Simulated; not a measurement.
Task: Og, configuration [Rn] 5f14 6d10 7s2 7p6 (a chosen configuration; the ground configuration is not known). Method: Dirac Kohn-Sham, LDA (Slater exchange, Perdew-Wang correlation), spin-unpolarised, spherical densities, point nucleus; computed with a radial shooting solver on a logarithmic mesh with Libxc functionals. Some entries of the table are withheld. Estimate them.

orbital,occ.,eigenvalue (eV),<r^2> (bohr^2),<1/r> (bohr^-1)
1s1/2,2,-224688.0,0.0001122,229.4
2s1/2,2,-47010.29,0.001582,62.75
2p1/2,2,-45532.65,0.0009989,62.03
2p3/2,4,-30590.14,0.002156,30.62
3s1/2,2,-12747.00,0.01070,21.21
3p1/2,2,(1),0.009319,20.92
3p3/2,4,(2),0.01537,12.57
3d3/2,4,-7627.177,0.01117,12.47
3d5/2,6,-7058.398,0.01266,11.43
4s1/2,2,-3750.876,0.04828,8.817
4p1/2,2,-3454.010,0.04680,8.632
4p3/2,4,-2393.399,0.07080,5.814
4d3/2,4,-1984.003,0.06651,5.649
4d5/2,6,-1826.519,0.07301,5.277
4f5/2,6,-1291.356,0.06132,5.073
4f7/2,8,-1244.211,0.06412,4.935
5s1/2,2,-1038.625,0.1832,4.046
5p1/2,2,-905.9009,0.1893,3.903
5p3/2,4,-588.8146,0.2809,2.817
5d3/2,4,-411.5947,0.3091,2.623
5d5/2,6,-369.4404,0.3389,2.467
6s1/2,2,-223.0907,0.7103,(3)
6p1/2,2,-172.3563,0.7927,1.715
5f5/2,6,-156.6337,0.4245,2.138
5f7/2,8,-146.8447,0.4444,2.081
6p3/2,4,-96.4950,1.245,1.262
6d3/2,4,-39.1844,1.806,1.038
6d5/2,6,-32.2068,2.053,0.9667
7s1/2,2,-27.9889,3.575,0.7442
7p1/2,2,-14.9667,4.906,(4)
7p3/2,4,-5.6738,10.14,(5)

Result: 
(1) 3p1/2 eigenvalue (eV): -12113.00
(2) 3p3/2 eigenvalue (eV): -8458.629
(3) 6s1/2 <1/r> (bohr^-1): 1.838
(4) 7p1/2 <1/r> (bohr^-1): 0.6298
(5) 7p3/2 <1/r> (bohr^-1): 0.4242

The run behind this needed 0.27 s on one thread (processor not recorded).
